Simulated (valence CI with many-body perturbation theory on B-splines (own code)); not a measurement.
# Which ion has this spectrum?

A relativistic CI+MBPT calculation for an atom or ion with 50 electrons gives these levels (cm⁻¹):

```tsv
J	Parity	E	g
4	even	0	0.80
2	even	62140	0.85
0	even	204749	
5	even	387742	0.95
4	even	421278	0.94
1	even	439324	0.29
6	even	446225	0.96
7	even	451489	0.97
8	even	455019	0.98
3	even	455644	0.93
2	even	460525	0.79
3	even	469805	1.07
2	even	487345	1.25
5	even	509744	1.03
```

The energies are calculated, and their last digits are not significant.

Which is it?
A. Lv66+
B. Mc65+
C. Fl64+
D. Nh63+

A. Lv66+, ground level (4f5/2^4) J=4.

Timing: the run behind this took 86 s on one thread of Intel Xeon at 2.3 GHz. The host was shared with other jobs.
